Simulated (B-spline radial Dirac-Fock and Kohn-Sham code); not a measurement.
## X-ray lines that fill the L3 vacancy in Rf⁺

System: the Rf⁺ ion, [Rn] 5f14 6d1 7s2 (predicted ground configuration).

Input of the calculation (task.json; shells as n, l, electrons):

```json
{"items": [{
  "Z": 104,
  "q": 1,
  "cfg": [[1, 0, 2], [2, 0, 2], [2, 1, 6], [3, 0, 2], [3, 1, 6], [3, 2, 10], [4, 0, 2], [4, 1, 6], [4, 2, 10], [4, 3, 14], [5, 0, 2], [5, 1, 6], [5, 2, 10], [5, 3, 14], [6, 0, 2], [6, 1, 6], [6, 2, 1], [7, 0, 2]],
  "A": 267,
  "rrms": 5.9532,
  "do": ["binding", "quiet", "decay"],
  "holes": ["K", "L1", "L2", "L3", "M1", "M2", "M3", "M4", "M5", "N1", "N2", "N3", "N4", "N5", "N6", "N7"]
}]}
```

Command: `python xray_run.py task.json out`

Method: a relativistic independent-particle model: LDA orbitals of the hole state, radiative multipoles to third order, Auger rates from the Coulomb interaction with a continuum orbital, Dirac-Fock energies. Computed with an atomic code on a B-spline grid.

| line | multipole | energy (eV) | rate (s⁻¹) | share (%) |
| --- | --- | --- | --- | --- |
| Lℓ (L3-M1) | E1 | 14679.3 | 5.18e+14 | 5.39 |
| L3-M2 | E2 | 15140.3 | 6.98e+12 | 0.0726 |
| L3-M3 | E2 | 16840.4 | 6.56e+12 | 0.0682 |
| Lα2 (L3-M4) | E1 | 17543.0 | 7.15e+14 | 7.43 |
| Lα1 (L3-M5) | E1 | 17855.6 | 6.26e+15 | 65.1 |
| Lβ6 (L3-N1) | E1 | 20602.0 | 1.35e+14 | 1.40 |
| Lβ15 (L3-N4) | E1 | 21629.2 | 1.50e+14 | 1.56 |
| Lβ2 (L3-N5) | E1 | 21711.1 | 1.40e+15 | 14.6 |
| L3-N6 | E2 | 22156.2 | 3.02e+12 | 0.0314 |
| L3-N7 | E2 | 22178.8 | 1.64e+13 | 0.171 |
| Lβ7 (L3-O1) | E1 | 22325.0 | 3.80e+13 | 0.395 |
| L3-O4 | E1 | 22679.2 | 3.33e+13 | 0.346 |
| Lβ5 (L3-O5) | E1 | 22697.7 | 3.11e+14 | 3.23 |
| L3-P1 | E1 | 22789.9 | 7.94e+12 | 0.0826 |
| L3-O7 | E2 | 22856.1 | 2.67e+12 | 0.0278 |
| L3-P5 | E1 | 22873.3 | 2.44e+12 | 0.0254 |

The listed lines hold 99.9 % of the radiative rate. The radiative width is 6.33 eV in the length form and 6.43 eV in the velocity form; the two differ because the transition energies are not eigenvalue differences of the potential that gave the orbitals.
